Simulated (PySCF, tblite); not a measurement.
Isomers of C4H11FO2Si. Computed values, GFN2-xTB/tblite, gas phase, harmonic and unscaled. This tight-binding method is rough: wavenumbers can miss measured ones by several per cent, in bad cases by 10 to 20. Modes of hydrogen on silicon can be 10 to 20 % off. One conformer each.

Electronic energies: PBE0/pcSseg-1 single points on the GFN2-xTB geometries (PySCF, gas phase).

```tsv
SMILES	electronic energy, lowest = 0 (kJ/mol)
CCO[C@@](F)([SiH3])OC	446.9
CC[Si](F)(OC)OC	0.0
CO[SiH2]O[C@@H](C)CF	258.4
CO[Si@@H](F)OC(C)C	22.5
CO[C@@H](F)[C@@H](C)O[SiH3]	354.1
```

Question: How do GFN2-xTB zero-point energies change the relative energies?

Answer: 
```json
{"SMILES": "CC[Si](F)(OC)OC", "ZPE (kJ/mol)": "396.6", "of it from modes above 1550 cm⁻¹": "197.1", "electronic (kJ/mol)": "0.0", "with ZPE, lowest = 0 (kJ/mol)": "0.0", "lowest mode (cm⁻¹)": "31", "rings": "0"}
{"SMILES": "CO[Si@@H](F)OC(C)C", "ZPE (kJ/mol)": "393.8", "of it from modes above 1550 cm⁻¹": "193.9", "electronic (kJ/mol)": "22.5", "with ZPE, lowest = 0 (kJ/mol)": "19.7", "lowest mode (cm⁻¹)": "18", "rings": "0"}
{"SMILES": "CO[SiH2]O[C@@H](C)CF", "ZPE (kJ/mol)": "386.4", "of it from modes above 1550 cm⁻¹": "187.1", "electronic (kJ/mol)": "258.4", "with ZPE, lowest = 0 (kJ/mol)": "248.2", "lowest mode (cm⁻¹)": "24", "rings": "0"}
{"SMILES": "CO[C@@H](F)[C@@H](C)O[SiH3]", "ZPE (kJ/mol)": "379.4", "of it from modes above 1550 cm⁻¹": "182.7", "electronic (kJ/mol)": "354.1", "with ZPE, lowest = 0 (kJ/mol)": "337.0", "lowest mode (cm⁻¹)": "74", "rings": "0"}
{"SMILES": "CCO[C@@](F)([SiH3])OC", "ZPE (kJ/mol)": "374.1", "of it from modes above 1550 cm⁻¹": "184.2", "electronic (kJ/mol)": "446.9", "with ZPE, lowest = 0 (kJ/mol)": "424.4", "lowest mode (cm⁻¹)": "40", "rings": "0"}
```

The zero-point energies span 22.5 kJ/mol, from `CCO[C@@](F)([SiH3])OC` to `CC[Si](F)(OC)OC`. The order is unchanged.

Question: And how do the electronic energies of GFN2-xTB itself compare?

Answer: `CC[Si](F)(OC)OC` 80.0; `CO[Si@@H](F)OC(C)C` 0.0; `CO[SiH2]O[C@@H](C)CF` 166.6; `CO[C@@H](F)[C@@H](C)O[SiH3]` 280.5; `CCO[C@@](F)([SiH3])OC` 427.7 kJ/mol, lowest = 0. Against the energies above, taken from the same isomer `CC[Si](F)(OC)OC`, the largest difference is 171.8 kJ/mol.

Question: What do entropy and thermal enthalpy add at 298.15 K and 1 bar (rigid rotor, harmonic oscillator, one conformer each)?

Answer: 
```
                     SMILES  point group  symmetry number  S (J/(mol K))  H − H(0) (kJ/mol)  ZPE + H − H(0) − TS (kJ/mol)
            CC[Si](F)(OC)OC           C1                1          468.2              34.81                         291.8
CO[C@@H](F)[C@@H](C)O[SiH3]           C1                1          420.8              30.72                         284.7
      CCO[C@@](F)([SiH3])OC           C1                1          440.2              32.82                         275.7
```

Not tabulated: `CO[Si@@H](F)OC(C)C` (lowest mode only 18 cm⁻¹); `CO[SiH2]O[C@@H](C)CF` (lowest mode only 24 cm⁻¹).

Wall-clock times with 19 atoms in the input: PBE0/pcSseg-1 NMR shielding in PySCF (5 runs), 36 to 48 s each. They ran on one thread of Arm Neoverse V1. Each time covers all that its run computed. The hosts were shared with other jobs.
